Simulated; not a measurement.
A geometry optimisation was started from the structure below. AlBCl4, start arrangement: two intended bridges, folded.

```xyz
6

Al    -0.2470    -0.3237    -1.2763
B     -0.2470    -0.3237     1.3997
Cl    -0.2470    -0.3237    -3.5063
Cl    -0.2470    -0.3237     3.2597
Cl     1.7556    -0.3237     0.0617
Cl    -0.7676     1.6187     0.0617
```
Charge 0, spin multiplicity 1.

Describe the outcome of relaxing it with PBE0-D3(BJ)/def2-TZVP, restricted.

After 27 energy evaluations the energy has fallen by 92.9 kcal/mol and the atoms rearrange to a network that is three-dimensional, 5 bonds (1 Al with 3 neighbours, 1 B with 3 neighbours, 4 Cl with 1 neighbour), SMILES Cl[B](Cl)[Al]([Cl])[Cl]. Against the start: No longer counted as bonds: Al1–Cl5 (2.41 → 3.36 Å). Newly counted as bonds: Al1–B2 (2.68 → 2.11 Å), B2–Cl5 (2.41 → 1.74 Å). The end point (C2v): very flat minimum (lowest mode 8 cm⁻¹; its symmetry is not resolved).

Final geometry:
Bonds (Å): Al1–B2 2.112, Al1–Cl3 2.087, Al1–Cl6 2.087, B2–Cl4 1.745, B2–Cl5 1.745; angles (°): B2–Al1–Cl3 121.0, B2–Al1–Cl6 120.8, Cl3–Al1–Cl6 118.2, Al1–B2–Cl4 120.9, Al1–B2–Cl5 120.8, Cl4–B2–Cl5 118.3.

Bonds are judged by distance (1.2 times the sum of covalent radii, 1.32 for bridging hydrogen, 1.5 where pieces are held stiffly; atoms across a flat four-ring of two O, N, S or halogen bridges, and doubly bridged s-block atoms, are not joined).
